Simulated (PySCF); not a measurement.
# Correlation energy of Re²⁺ (rhenium, charge +2)

[Xe] 4f14 5d4 6p1, one real determinant (an excited configuration). Computed with PySCF 2.14 in ANO-RCC-VTZP (8s7p5d3f2g1h, 104 functions), with scalar relativity by spin-free X2C-1e. Frozen: [Xe] 4f14; 5 electrons correlated.

| level | correlation energy (mhartree) |
| --- | --- |
| CCSD | -46.75 |
| (T) | -0.85 |
| CCSD(T) | -47.60 |

Diagnostics: T1 = 0.0041, D1 = 0.0109, largest double amplitude 0.097.

The real determinant used has ⟨L²⟩ near 8 against 12 for a pure F term, so it mixes terms. Spin-orbit coupling, absent here, splits the open shell strongly.

Cost of the coupled-cluster step: about 6 core-seconds, for 5 correlated electrons.

The reference is one real determinant that mixes LS terms of this configuration.
